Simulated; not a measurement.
Problem. The mean radii <r> (bohr) of the occupied orbitals of an atom or ion are listed with their occupations. Method: Dirac Kohn-Sham, LB94 model potential, spin-unpolarised, spherical densities, finite nucleus; Fermi nuclear charge, rms radius of each element as measured or else 0.836 A^(1/3) + 0.57 fm; computed with a radial shooting solver on a logarithmic mesh with Libxc functionals.

orbital  occ.      <r>
1s1/2       2  0.01239
2s1/2       2  0.05108
2p1/2       2  0.04090
2p3/2       4  0.05199
3s1/2       2   0.1334
3p1/2       2   0.1247
3p3/2       4   0.1445
3d3/2       4   0.1241
3d5/2       6   0.1299
4s1/2       2   0.2888
4p1/2       2   0.2857
4p3/2       4   0.3239
4d3/2       4   0.3180
4d5/2       6   0.3290
4f5/2       6   0.3125
4f7/2       8   0.3178
5s1/2       2   0.5880
5p1/2       2   0.6063
5p3/2       4   0.6888
5d3/2       4   0.7571
5d5/2       6   0.7855
6s1/2       2    1.299
6p1/2       2    1.449
6p3/2       4    1.719
5f5/2       6    1.155
5f7/2       4    1.196

Name the element and its charge. Open shells, if any, fill j = l - 1/2 first.

Solution. Z = 98, californium, charge +2: Cf2+ in [Rn] 5f10. The 1s radius gives Z: for a bare nucleus <r> = (2 gamma + 1)/(2Z) with gamma = sqrt(1 - (Z/c)^2), 0.01223 bohr for Z = 98, and screening makes it slightly larger (0.01239 here). The occupations add up to 96, and the charge is Z minus that.

Run time: the run behind this took 0.26 s of wall time on one thread (processor not recorded).
